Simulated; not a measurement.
Calculated with an electronic-structure code (gas phase, PBE0-D4/def2-TZVP geometries, no zero-point term in ΔE). CCSD(T)/CBS is the MP2 limit (def2-TZVPP, def2-QZVPP) plus CCSD(T) − MP2 in def2-TZVPP, frozen cores. This one scheme is used for every species. Functionals use def2-TZVPP. B3LYP here is the variant with VWN-RPA as its local correlation; programs differ in this. One conformer a species, not always the lowest.

Consider the silylene formation by 1,1-elimination: `BO[SiH](C)C` → `C[Si]C` + `BO`.

Question: Is it downhill or uphill in electronic energy at CCSD(T)/CBS, and by how much? (Best estimate.)

Answer: The calculation gave: Uphill: ΔE = +327.9 kJ/mol.

Question: What do these levels give: r2SCAN-D4, PBE0-D4, B3LYP-D4, PBE, PBE0, B3LYP, HF/def2-TZVPP, CCSD/def2-TZVPP, HF/def2-QZVPP, MP2/def2-QZVPP, HF/CBS(def2), CCSD/CBS(def2)? (Best estimate.)

Answer: The calculation gave: r2SCAN-D4 342.4, PBE0-D4 328.7, B3LYP-D4 323.7, PBE 303.2, PBE0 320.8, B3LYP 309.8, HF/def2-TZVPP 331.3, CCSD/def2-TZVPP 322.8, HF/def2-QZVPP 332.8, MP2/def2-QZVPP 343.5, HF/CBS(def2) 333.0, CCSD/CBS(def2) 328.1 kJ/mol.

Largest T1 diagnostic among the species: 0.014.

The D4 term adds +13.9 kJ/mol with B3LYP and +8.0 kJ/mol with PBE0; it sums over pairs of atoms, weighted by their polarisabilities, and B3LYP, whose exchange is more repulsive, gets the larger term. From PBE to PBE0 (25 % exact exchange), in def2-TZVPP and without D4, ΔE moves by +17.6 kJ/mol.

Wall times of runs on species here (5 to 14 atoms): PBE0-D4/def2-TZVPP single point (3 runs), 0.65 to 3.7 s each on 2 to 4 threads; PBE0-D4/def2-TZVP vibrational analysis (2 runs), 13 to 75 s each on 2 threads. The processor was Arm Neoverse V1 (where recorded). Some hosts were shared with other jobs. The program was a development build.
